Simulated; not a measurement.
C3H4O, SMILES `[CH2]C([CH2])=O` (charge 0, multiplicity 3).

Cartesian coordinates (Å):
SMILES: [CH2]C([CH2])=O
```xyz
8

C     -1.2629    -0.0360     0.1091
C      0.0674     0.4849     0.0108
C      1.2059    -0.3739    -0.1183
O      0.2414     1.7377     0.0388
H     -2.0828     0.6602     0.2050
H     -1.4660    -1.0981     0.0900
H      1.1119    -1.4509    -0.1470
H      2.1851     0.0761    -0.1884
```
Charge 0, spin multiplicity 3.

Problem. Give the CASSCF energy and the corrected energy for the program with frozen-core SC-NEVPT2@CASSCF(2e,2o)/cc-pVTZ // B3LYP-D3(BJ)/def2-TZVP.

Solution. 
```yaml
CASSCF energy: -190.7679 Ha
corrected_energy: -191.4531 Ha
```
